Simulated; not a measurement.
Consider the ligand exchange at a Ge–N bond: `B[N](C)[GeH3]` + `N[SiH2]S` → `N[SiH2][S][GeH3]` + `BNC`.

Isolated molecules relaxed with PBE0-D4/def2-TZVP; ΔE leaves out vibrations. CCSD(T)/CBS adds triple-zeta CCSD(T) − MP2 to the extrapolated MP2 energy (def2 sets, frozen cores). DFT in def2-TZVPP. B3LYP here is the variant with VWN-RPA as its local correlation; programs differ in this. HSE06 is defined as in plane-wave codes. For Ge outer-core shells are correlated without core-valence functions, which leaves a few kJ/mol of doubt a bond. Scalar relativity is left out up to krypton. One conformer a species, not always the lowest.

`B[N](C)[GeH3]`:

Cartesian coordinates in Å:
```
B 1.457 -0.014 -0.793
N 0.229 0.107 -0.155
C -0.506 1.359 -0.099
Ge -0.588 -1.336 0.691
H 2.015 -1.075 -0.805
H 1.939 0.951 -1.323
H 0.053 2.138 -0.618
H -0.666 1.682 0.936
H -1.489 1.266 -0.573
H -0.798 -0.965 2.170
H 0.318 -2.557 0.536
H -1.962 -1.558 0.033
```

`N[SiH2]S`:

Cartesian coordinates in Å:
```
N -0.434 0.122 -1.358
Si 0.108 -0.418 0.167
S -0.049 1.128 1.653
H -1.363 -0.096 -1.674
H -0.075 0.959 -1.787
H 1.538 -0.816 0.148
H -0.745 -1.586 0.501
H 1.020 0.707 2.349
```

`N[SiH2][S][GeH3]`:

Z-matrix (Å, degrees):
```
Si
S 1 2.147
N 1 1.708 2 113.0
H 1 1.484 2 109.4 3 119.4
H 1 1.486 2 107.5 3 -120.8
Ge 2 2.223 1 97.0 3 165.2
H 3 1.008 1 120.3 2 -64.4
H 3 1.007 1 119.6 2 79.7
H 6 1.533 2 106.4 1 162.7
H 6 1.538 2 109.6 1 43.2
H 6 1.536 2 110.1 1 -77.4
```

`BNC`:

```xyz
9

B     1.407   -0.013   -0.048
N     0.140    0.233    0.449
C    -1.118   -0.101   -0.177
H     1.518   -0.561   -1.108
H     2.356    0.329    0.597
H     0.043    0.694    1.341
H    -0.920   -0.593   -1.129
H    -1.708   -0.781    0.445
H    -1.720    0.792   -0.370
```

```json
{"level": "LDA (SPW92)", "ΔE (kcal/mol)": "-13.8", "difference from CCSD(T)/CBS": "-1.0"}
{"level": "PBE-D4", "ΔE (kcal/mol)": "-14.9", "difference from CCSD(T)/CBS": "-2.1"}
{"level": "revPBE-D4", "ΔE (kcal/mol)": "-14.3", "difference from CCSD(T)/CBS": "-1.5"}
{"level": "BLYP-D4", "ΔE (kcal/mol)": "-13.3", "difference from CCSD(T)/CBS": "-0.5"}
{"level": "r2SCAN-D4", "ΔE (kcal/mol)": "-14.5", "difference from CCSD(T)/CBS": "-1.7"}
{"level": "B97M-V", "ΔE (kcal/mol)": "-14.0", "difference from CCSD(T)/CBS": "-1.2"}
{"level": "PBE0-D4", "ΔE (kcal/mol)": "-15.1", "difference from CCSD(T)/CBS": "-2.3"}
{"level": "r2SCANh-D4", "ΔE (kcal/mol)": "-14.6", "difference from CCSD(T)/CBS": "-1.8"}
{"level": "r2SCAN0-D4", "ΔE (kcal/mol)": "-14.8", "difference from CCSD(T)/CBS": "-2.0"}
{"level": "BHLYP-D4", "ΔE (kcal/mol)": "-14.0", "difference from CCSD(T)/CBS": "-1.2"}
{"level": "CAM-B3LYP-D4", "ΔE (kcal/mol)": "-12.8", "difference from CCSD(T)/CBS": "0.0"}
{"level": "ωB97M-V", "ΔE (kcal/mol)": "-13.5", "difference from CCSD(T)/CBS": "-0.7"}
{"level": "B2PLYP", "ΔE (kcal/mol)": "-13.1", "difference from CCSD(T)/CBS": "-0.3"}
{"level": "PBE-QIDH", "ΔE (kcal/mol)": "-14.0", "difference from CCSD(T)/CBS": "-1.2"}
{"level": "PBE", "ΔE (kcal/mol)": "-15.0", "difference from CCSD(T)/CBS": "-2.2"}
{"level": "revPBE", "ΔE (kcal/mol)": "-15.4", "difference from CCSD(T)/CBS": "-2.6"}
{"level": "BLYP", "ΔE (kcal/mol)": "-13.6", "difference from CCSD(T)/CBS": "-0.8"}
{"level": "r2SCAN", "ΔE (kcal/mol)": "-14.5", "difference from CCSD(T)/CBS": "-1.7"}
{"level": "PBE0", "ΔE (kcal/mol)": "-15.2", "difference from CCSD(T)/CBS": "-2.4"}
{"level": "B3LYP", "ΔE (kcal/mol)": "-13.8", "difference from CCSD(T)/CBS": "-1.0"}
{"level": "r2SCANh", "ΔE (kcal/mol)": "-14.6", "difference from CCSD(T)/CBS": "-1.8"}
{"level": "r2SCAN0", "ΔE (kcal/mol)": "-14.8", "difference from CCSD(T)/CBS": "-2.0"}
{"level": "HSE06", "ΔE (kcal/mol)": "-15.2", "difference from CCSD(T)/CBS": "-2.4"}
{"level": "BHLYP", "ΔE (kcal/mol)": "-13.7", "difference from CCSD(T)/CBS": "-0.9"}
{"level": "CAM-B3LYP", "ΔE (kcal/mol)": "-12.8", "difference from CCSD(T)/CBS": "0.0"}
{"level": "LC-ωPBE", "ΔE (kcal/mol)": "-13.8", "difference from CCSD(T)/CBS": "-1.0"}
{"level": "RPA@PBE/def2-TZVPP", "ΔE (kcal/mol)": "-10.8", "difference from CCSD(T)/CBS": "2.0"}
{"level": "HF/def2-SVP", "ΔE (kcal/mol)": "-13.7", "difference from CCSD(T)/CBS": "-0.9"}
{"level": "CCSD/def2-SVP", "ΔE (kcal/mol)": "-12.3", "difference from CCSD(T)/CBS": "0.5"}
{"level": "CCSD(T)/def2-SVP", "ΔE (kcal/mol)": "-12.2", "difference from CCSD(T)/CBS": "0.6"}
{"level": "HF/def2-TZVPP", "ΔE (kcal/mol)": "-13.4", "difference from CCSD(T)/CBS": "-0.6"}
{"level": "MP2/def2-TZVPP", "ΔE (kcal/mol)": "-12.3", "difference from CCSD(T)/CBS": "0.5"}
{"level": "SCS-MP2/def2-TZVPP", "ΔE (kcal/mol)": "-11.7", "difference from CCSD(T)/CBS": "1.1"}
{"level": "CCSD/def2-TZVPP", "ΔE (kcal/mol)": "-11.9", "difference from CCSD(T)/CBS": "0.9"}
{"level": "CCSD(T)/def2-TZVPP", "ΔE (kcal/mol)": "-11.9", "difference from CCSD(T)/CBS": "0.9"}
{"level": "MP2/def2-QZVPP", "ΔE (kcal/mol)": "-12.8", "difference from CCSD(T)/CBS": "0.0"}
{"level": "SCS-MP2/def2-QZVPP", "ΔE (kcal/mol)": "-12.2", "difference from CCSD(T)/CBS": "0.6"}
{"level": "HF/CBS(def2)", "ΔE (kcal/mol)": "-13.3", "difference from CCSD(T)/CBS": "-0.5"}
{"level": "MP2/CBS(def2)", "ΔE (kcal/mol)": "-13.2", "difference from CCSD(T)/CBS": "-0.4"}
{"level": "CCSD/CBS(def2)", "ΔE (kcal/mol)": "-12.7", "difference from CCSD(T)/CBS": "0.1"}
{"level": "CCSD(T)/CBS", "ΔE (kcal/mol)": "-12.8", "difference from CCSD(T)/CBS": "0"}
```

Largest T1 diagnostic among the species: 0.013.

Leaving LDA and LC-ωPBE aside and taking each functional with its dispersion term where it has one, the values, not all of them listed here, spread over 2.4 kcal/mol, from HSE06-D4 to CAM-B3LYP-D4. LDA lies +1.2 kcal/mol from PBE without D4. In def2-TZVPP, CCSD(T) changes the Hartree–Fock value by +1.5 kcal/mol (the triples alone add −0.0 kcal/mol) and MP2 changes it by +1.1 kcal/mol.

CCSD(T)/CBS has its own doubt, a few kJ/mol and more with outer-core shells, so smaller differences from it don't rank the levels.

Wall-clock times of runs on species here (8 to 12 atoms): revPBE-D4/def2-TZVPP single point (4 runs), 0.75 to 8.1 s each on 2 to 4 threads; LC-wPBE/def2-TZVPP single point (4 runs), 0.85 to 8.5 s each on 2 to 4 threads; B3LYP-D4/def2-TZVPP single point (4 runs), 1.1 to 15 s each on 2 to 4 threads; CCSD(T)/def2-SVP single point (4 runs), 0.6 to 18 s each on 2 to 4 threads; wB97M-V/def2-TZVPP single point (4 runs), 3 to 29 s each on 2 to 4 threads; PBE0-D4/def2-TZVP vibrational analysis (4 runs), 28 s to 6.4 min each on 2 to 4 threads, plus one NVIDIA H100 GPU for one of the runs. They ran on various AMD EPYC and Arm Neoverse processors (where recorded). Some hosts and some GPUs were shared, so the times are rough. The program was a development build.
